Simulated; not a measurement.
`CNC(N)O` + `CO[Si]O` → `CO[Si]OC` + `NC(N)O`  (substitution at a C–N bond)

Gas-phase electronic energies from the program, PBE0-D4/def2-TZVP geometries. CCSD(T)/CBS adds triple-zeta CCSD(T) − MP2 to the extrapolated MP2 energy (def2 sets, frozen cores). Functionals use def2-TZVPP. B3LYP here is the variant with VWN-RPA as its local correlation; programs differ in this. One conformer a species, not always the lowest.

```json
{"level": "PBE-D4", "ΔE (kJ/mol)": "39.1", "difference from CCSD(T)/CBS": "-5.7"}
{"level": "r2SCAN-D4", "ΔE (kJ/mol)": "41.7", "difference from CCSD(T)/CBS": "-3.1"}
{"level": "PBE0-D4", "ΔE (kJ/mol)": "42.1", "difference from CCSD(T)/CBS": "-2.7"}
{"level": "B3LYP-D4", "ΔE (kJ/mol)": "34.8", "difference from CCSD(T)/CBS": "-10.0"}
{"level": "ωB97X-V", "ΔE (kJ/mol)": "42.3", "difference from CCSD(T)/CBS": "-2.5"}
{"level": "ωB97M-V", "ΔE (kJ/mol)": "43.2", "difference from CCSD(T)/CBS": "-1.6"}
{"level": "B2PLYP", "ΔE (kJ/mol)": "40.5", "difference from CCSD(T)/CBS": "-4.3"}
{"level": "PBE", "ΔE (kJ/mol)": "40.4", "difference from CCSD(T)/CBS": "-4.4"}
{"level": "r2SCAN", "ΔE (kJ/mol)": "42.0", "difference from CCSD(T)/CBS": "-2.8"}
{"level": "PBE0", "ΔE (kJ/mol)": "43.3", "difference from CCSD(T)/CBS": "-1.5"}
{"level": "B3LYP", "ΔE (kJ/mol)": "37.0", "difference from CCSD(T)/CBS": "-7.8"}
{"level": "HF/def2-TZVPP", "ΔE (kJ/mol)": "39.0", "difference from CCSD(T)/CBS": "-5.8"}
{"level": "MP2/def2-TZVPP", "ΔE (kJ/mol)": "47.6", "difference from CCSD(T)/CBS": "2.8"}
{"level": "SCS-MP2/def2-TZVPP", "ΔE (kJ/mol)": "44.6", "difference from CCSD(T)/CBS": "-0.2"}
{"level": "CCSD/def2-TZVPP", "ΔE (kJ/mol)": "45.2", "difference from CCSD(T)/CBS": "0.4"}
{"level": "CCSD(T)/def2-TZVPP", "ΔE (kJ/mol)": "45.4", "difference from CCSD(T)/CBS": "0.6"}
{"level": "HF/def2-QZVPP", "ΔE (kJ/mol)": "37.9", "difference from CCSD(T)/CBS": "-6.9"}
{"level": "MP2/def2-QZVPP", "ΔE (kJ/mol)": "46.9", "difference from CCSD(T)/CBS": "2.1"}
{"level": "SCS-MP2/def2-QZVPP", "ΔE (kJ/mol)": "44.1", "difference from CCSD(T)/CBS": "-0.7"}
{"level": "HF/CBS(def2)", "ΔE (kJ/mol)": "37.8", "difference from CCSD(T)/CBS": "-7.0"}
{"level": "MP2/CBS(def2)", "ΔE (kJ/mol)": "46.9", "difference from CCSD(T)/CBS": "2.1"}
{"level": "CCSD/CBS(def2)", "ΔE (kJ/mol)": "44.5", "difference from CCSD(T)/CBS": "-0.3"}
{"level": "CCSD(T)/CBS", "ΔE (kJ/mol)": "44.8", "difference from CCSD(T)/CBS": "0"}
```

Largest T1 diagnostic among the species: 0.014.

In def2-TZVPP, CCSD(T) changes the Hartree–Fock value by +6.5 kJ/mol (the triples alone add +0.3 kJ/mol) and MP2 changes it by +8.7 kJ/mol.

CCSD(T)/CBS has its own doubt, a few kJ/mol and more with outer-core shells, so smaller differences from it don't rank the levels.

Wall-clock times of runs on species here (8 to 13 atoms): PBE-D4/def2-TZVPP single point (4 runs), 1.8 to 3.1 s each; B3LYP-D4/def2-TZVPP single point (4 runs), 2.8 to 5 s each; B97M-V/def2-TZVPP single point (3 runs), 5.5 to 9 s each; wB97M-V/def2-TZVPP single point (4 runs), 6.5 to 11 s each; PBE0-D4/def2-TZVP relaxation (4 runs), 18 to 27 s each; CCSD(T)/def2-TZVPP single point (4 runs), 39 s to 2.7 min each. They ran on 2 to 4 threads of AMD EPYC 9B14 or Intel Xeon Platinum 8175M (where recorded). Some hosts were shared with other jobs. The program was a development build.
